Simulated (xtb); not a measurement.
xtb input (GFN2-xTB):

```bash
xtb mol.xyz --gfn 2 --sp --chrg -1 --uhf 1
```
mol.xyz:
```
3

Hg     0.00000000     0.00000000     0.00000000
I     -0.00000000    -0.00000000    -2.61159500
I      0.00000000     0.00000000     2.61159500
```

End of the output:

```
         :::::::::::::::::::::::::::::::::::::::::::::::::::::
         ::                     SUMMARY                     ::
         :::::::::::::::::::::::::::::::::::::::::::::::::::::
         :: total energy              -8.703522172423 Eh    ::
         :: gradient norm              0.113613382538 Eh/a0 ::
         :: HOMO-LUMO gap              3.845534716776 eV    ::
         ::.................................................::
         :: SCC energy                -8.713485097240 Eh    ::
         :: -> isotropic ES            0.092794933248 Eh    ::
         :: -> anisotropic ES         -0.004137417456 Eh    ::
         :: -> anisotropic XC         -0.022956698195 Eh    ::
         :: -> dispersion             -0.003125047598 Eh    ::
         :: repulsion energy           0.009962924817 Eh    ::
         :: add. restraining           0.000000000000 Eh    ::
         :: total charge              -1.000000000000 e     ::
         :::::::::::::::::::::::::::::::::::::::::::::::::::::

           -------------------------------------------------
          |                Property Printout                |
           -------------------------------------------------

    * Orbital Energies and Occupations

         #    Occupation            Energy/Eh            Energy/eV
      -------------------------------------------------------------
         1        2.0000           -0.5549039             -15.0997
         2        2.0000           -0.5514623             -15.0061
         3        2.0000           -0.3367102              -9.1624
         4        2.0000           -0.2588575              -7.0439
         5        2.0000           -0.2588575              -7.0439
         6        2.0000           -0.2573565              -7.0030
         7        2.0000           -0.2419719              -6.5844
         8        2.0000           -0.2419719              -6.5844
         9        1.0000           -0.0633892              -1.7249 (HOMO)
        10                          0.0779316               2.1206 (LUMO)
        11                          0.0779316               2.1206
        12                          0.2253185               6.1312
Note: The following floating-point exceptions are signalling: IEEE_DENORMAL
normal termination of xtb
        13                          0.2255928               6.1387
        14                          0.2255928               6.1387
        15                          0.2281918               6.2094
        16                          0.2281918               6.2094
        17                          0.2281980               6.2096
        18                          0.2281980               6.2096
        19                          0.3134302               8.5289
        20                          0.3134302               8.5289
       ...                                ...                  ...
        22                          1.9997024              54.4147
      -------------------------------------------------------------
                  HL-Gap            0.1413208 Eh            3.8455 eV
             Fermi-level           -0.0727047 Eh           -1.9784 eV

     #   Z          covCN         q      C6AA      α(0)
     1  80 Hg       1.768    -0.156   318.103    30.944
     2  53 I        0.884    -0.422   404.299    34.711
     3  53 I        0.884    -0.422   404.299    34.711

 Mol. C6AA /au·bohr⁶  :       3367.583606
 Mol. C8AA /au·bohr⁸  :     317999.463063
 Mol. α(0) /au        :        100.365231

Wiberg/Mayer (AO) data.
largest (>0.10) Wiberg bond orders for each atom

 ---------------------------------------------------------------------------
     #   Z sym  total        # sym  WBO       # sym  WBO       # sym  WBO
 ---------------------------------------------------------------------------
     1  80 Hg   1.933 --     3 I    0.966     2 I    0.966
     2  53 I    1.158 --     1 Hg   0.966     3 I    0.192
     3  53 I    1.158 --     1 Hg   0.966     2 I    0.192
 ---------------------------------------------------------------------------

Topologies differ in total number of bonds
Writing topology from bond orders to xtbtopo.mol

molecular dipole:
                 x           y           z       tot (Debye)
 q only:        0.000       0.000      -0.000
   full:       -0.000      -0.000      -0.000       0.000
molecular quadrupole (traceless):
                xx          xy          yy          xz          yz          zz
 q only:       10.282       0.000      10.282       0.000       0.000     -20.564
  q+dip:       23.064       0.000      23.064       0.000      -0.000     -46.128
   full:       23.806       0.000      23.806       0.000      -0.000     -47.612

           -------------------------------------------------
          | TOTAL ENERGY               -8.703522172423 Eh   |
          | GRADIENT NORM               0.113613382538 Eh/α |
          | HOMO-LUMO GAP               3.845534716776 eV   |
           -------------------------------------------------

------------------------------------------------------------------------
------------------------------------------------------------------------
 total:
 SCF:
```
